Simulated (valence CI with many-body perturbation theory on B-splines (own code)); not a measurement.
**E1 line list for Md XCVI**

Method: relativistic CI+MBPT: four valence electrons over a frozen Dirac-Fock core [He], a basis of 11 s, 11 p, 9 d, 7 f, 5 g, 2 h, 1 i functions for each j, with the one-electron correlation potential Σ1 (screened to all orders), the two-electron term Σ2, the three-electron term Σ3, Breit, model QED; selected single and double excitations, second order for the rest (own B-spline code, finite nucleus).

The last digits are not significant, and no measured levels were compared; by estimate large intervals hold to a few tenths of a per cent, small ones and those within an open d or f shell to about a per cent. Among the levels kept, up to 330 cm⁻¹ of a level comes from second order outside the variational space, and about a tenth of that is noise between levels of different J, which matters for small intervals.

Lines 201 to 250 of 251 in falling wavelength, among levels below 2310.1 Ry, chosen from the strongest by gf and those to the six lowest levels. Wavelengths and rates use the calculated energies. Electric multipoles are in the length gauge, E1 and E2 with the static RPA response of the core. Weak lines are less certain than strong ones. Lines between different terms over intervals too small for the method are left out, as are lines whose strength nearly cancels. The highest levels of a list are the least certain.

Levels are named by their leading jj configuration (3d3/2^4 stands for four electrons in 3d with j = 3/2), which in mixed levels can hold well under half, so a name can repeat and another be missing. Letters in brackets count levels of one name in rising energy.

| λ vac (Å) | Upper | Lower | A (s⁻¹) | S (a.u.) |
| --- | --- | --- | --- | --- |
| 0.5434 | (2s 2p1/2 2p3/2 3s) J=1 [c] | (2s 2p1/2^2 2p3/2) J=2 | 9.58e+11 | 2.28e-07 |
| 0.5328 | (2s 2p1/2 2p3/2 3p1/2) J=1 [a] | (2s^2 2p1/2 2p3/2) J=2 | 2.14e+14 | 4.80e-05 |
| 0.5325 | (2s 2p1/2 2p3/2 3p1/2) J=2 [a] | (2s^2 2p1/2 2p3/2) J=2 | 7.53e+12 | 2.81e-06 |
| 0.5324 | (2s 2p1/2 2p3/2 3p1/2) J=1 [a] | (2s^2 2p1/2 2p3/2) J=1 | 6.12e+14 | 1.37e-04 |
| 0.5322 | (2s 2p1/2 2p3/2 3p1/2) J=2 [a] | (2s^2 2p1/2 2p3/2) J=1 | 1.46e+15 | 5.44e-04 |
| 0.5320 | (2p1/2^2 2p3/2 3p1/2) J=2 | (2s 2p1/2^2 2p3/2) J=1 | 1.65e+15 | 6.14e-04 |
| 0.5320 | (2p1/2^2 2p3/2 3p1/2) J=1 | (2s 2p1/2^2 2p3/2) J=1 | 5.53e+14 | 1.23e-04 |
| 0.5319 | (2s 2p1/2 2p3/2 3p1/2) J=3 | (2s^2 2p1/2 2p3/2) J=2 | 2.15e+15 | 1.12e-03 |
| 0.5318 | (2s 2p1/2^2 3p1/2) J=1 | (2s^2 2p1/2^2) J=0 | 2.22e+15 | 4.94e-04 |
| 0.5300 | (2s 2p1/2 2p3/2 3p1/2) J=2 [b] | (2s^2 2p1/2 2p3/2) J=2 | 1.38e+15 | 5.07e-04 |
| 0.5297 | (2s 2p1/2 2p3/2 3p1/2) J=2 [b] | (2s^2 2p1/2 2p3/2) J=1 | 2.74e+14 | 1.01e-04 |
| 0.5290 | (2s 2p1/2 2p3/2 3p1/2) J=1 [b] | (2s^2 2p1/2 2p3/2) J=2 | 6.77e+14 | 1.48e-04 |
| 0.5290 | (2s 2p1/2 2p3/2 3p1/2) J=2 [c] | (2s^2 2p1/2 2p3/2) J=2 | 7.61e+14 | 2.78e-04 |
| 0.5289 | (2p1/2^2 2p3/2 3p1/2) J=2 | (2s 2p1/2^2 2p3/2) J=2 | 1.67e+15 | 6.10e-04 |
| 0.5288 | (2p1/2^2 2p3/2 3p1/2) J=1 | (2s 2p1/2^2 2p3/2) J=2 | 2.81e+15 | 6.15e-04 |
| 0.5287 | (2s 2p1/2 2p3/2 3p1/2) J=1 [b] | (2s^2 2p1/2 2p3/2) J=1 | 1.31e+15 | 2.87e-04 |
| 0.5287 | (2s 2p1/2 2p3/2 3p1/2) J=2 [c] | (2s^2 2p1/2 2p3/2) J=1 | 3.90e+14 | 1.42e-04 |
| 0.5287 | (2s 2p1/2 2p3/2 3p1/2) J=0 | (2s^2 2p1/2 2p3/2) J=1 | 2.19e+15 | 1.60e-04 |
| 0.5269 | (2s 2p1/2 2p3/2 3p1/2) J=1 [c] | (2s^2 2p1/2 2p3/2) J=2 | 1.24e+15 | 2.69e-04 |
| 0.5266 | (2s 2p1/2 2p3/2 3p1/2) J=1 [c] | (2s^2 2p1/2 2p3/2) J=1 | 2.41e+14 | 5.20e-05 |
| 0.5210 | (2s 2p1/2^2 4s) J=1 | (2s 2p1/2^2 2p3/2) J=1 | 8.56e+13 | 1.79e-05 |
| 0.5206 | (2s 2p1/2^2 4s) J=0 | (2s 2p1/2^2 2p3/2) J=1 | 4.25e+14 | 2.96e-05 |
| 0.5205 | (2p1/2^2 2p3/2 3s) J=2 | (2s^2 2p1/2 2p3/2) J=1 | 3.81e+11 | 1.33e-07 |
| 0.5180 | (2s 2p1/2^2 4s) J=1 | (2s 2p1/2^2 2p3/2) J=2 | 3.45e+14 | 7.09e-05 |
| 0.5175 | (2s^2 2p1/2 4s) J=1 | (2s^2 2p1/2 2p3/2) J=2 | 3.28e+14 | 6.74e-05 |
| 0.5172 | (2s^2 2p1/2 4s) J=0 | (2s^2 2p1/2 2p3/2) J=1 | 3.98e+14 | 2.72e-05 |
| 0.5172 | (2s^2 2p1/2 4s) J=1 | (2s^2 2p1/2 2p3/2) J=1 | 6.66e+13 | 1.37e-05 |
| 0.5130 | (2s^2 2p1/2 4p3/2) J=1 | (2s 2p1/2^2 2p3/2) J=1 | 1.59e+12 | 3.17e-07 |
| 0.5125 | (2s^2 2p3/2 3p3/2) J=1 | (2s 2p1/2^2 2p3/2) J=1 | 1.06e+13 | 2.11e-06 |
| 0.5115 | (2s^2 2p3/2 3p3/2) J=2 | (2s 2p1/2^2 2p3/2) J=1 | 7.23e+12 | 2.39e-06 |
| 0.5106 | (2s^2 2p3/2 3p3/2) J=0 | (2s 2p1/2^2 2p3/2) J=1 | 1.47e+13 | 9.63e-07 |
| 0.5100 | (2s^2 2p1/2 4p3/2) J=1 | (2s 2p1/2^2 2p3/2) J=2 | 8.55e+11 | 1.68e-07 |
| 0.5096 | (2s^2 2p3/2 3p3/2) J=3 | (2s 2p1/2^2 2p3/2) J=2 | 1.34e+13 | 6.12e-06 |
| 0.5096 | (2s^2 2p3/2 3p3/2) J=1 | (2s 2p1/2^2 2p3/2) J=2 | 1.93e+12 | 3.78e-07 |
| 0.5086 | (2s^2 2p3/2 3p3/2) J=2 | (2s 2p1/2^2 2p3/2) J=2 | 7.03e+12 | 2.28e-06 |
| 0.4990 | (2s^2 2p1/2 4d3/2) J=2 | (2s^2 2p1/2 2p3/2) J=2 | 2.56e+14 | 7.85e-05 |
| 0.4987 | (2s^2 2p1/2 4d3/2) J=1 | (2s^2 2p1/2 2p3/2) J=2 | 3.46e+13 | 6.36e-06 |
| 0.4987 | (2s^2 2p1/2 4d3/2) J=2 | (2s^2 2p1/2 2p3/2) J=1 | 2.77e+13 | 8.48e-06 |
| 0.4986 | (2s^2 2p1/2 3d3/2) J=1 | (2s^2 2p1/2^2) J=0 | 7.94e+15 | 1.46e-03 |
| 0.4985 | (2s^2 2p1/2 4d3/2) J=1 | (2s^2 2p1/2 2p3/2) J=1 | 3.14e+14 | 5.76e-05 |
| 0.4967 | (2s^2 2p3/2 3d3/2) J=2 | (2s^2 2p1/2 2p3/2) J=2 | 3.10e+15 | 9.39e-04 |
| 0.4966 | (2s^2 2p3/2 3d3/2) J=3 | (2s^2 2p1/2 2p3/2) J=2 | 4.59e+15 | 1.94e-03 |
| 0.4964 | (2s^2 2p3/2 3d3/2) J=2 | (2s^2 2p1/2 2p3/2) J=1 | 2.77e+15 | 8.37e-04 |
| 0.4963 | (2s^2 2p3/2 3d3/2) J=1 | (2s^2 2p1/2 2p3/2) J=2 | 1.03e+15 | 1.87e-04 |
| 0.4961 | (2s^2 2p3/2 3d3/2) J=1 | (2s^2 2p1/2 2p3/2) J=1 | 4.94e+15 | 8.92e-04 |
| 0.4958 | (2s^2 2p3/2 3d3/2) J=0 | (2s^2 2p1/2 2p3/2) J=1 | 6.04e+15 | 3.64e-04 |
| 0.4912 | (2s 2p1/2^2 3p3/2) J=1 | (2s^2 2p1/2^2) J=0 | 1.33e+15 | 2.34e-04 |
| 0.4082 | (2s^2 2p1/2 4s) J=1 | (2s^2 2p1/2^2) J=0 | 8.24e+13 | 8.29e-06 |
| 0.4010 | (2s 2p1/2^2 4p1/2) J=1 | (2s^2 2p1/2^2) J=0 | 8.93e+14 | 8.53e-05 |
| 0.3964 | (2s^2 2p1/2 4d3/2) J=1 | (2s^2 2p1/2^2) J=0 | 2.89e+15 | 2.66e-04 |

Run time: the run behind this needed 4.1 min of wall time on one thread of Intel Xeon Platinum 8259CL (Skylake/Cascade Lake). The host was shared with other jobs, which can slow a run.
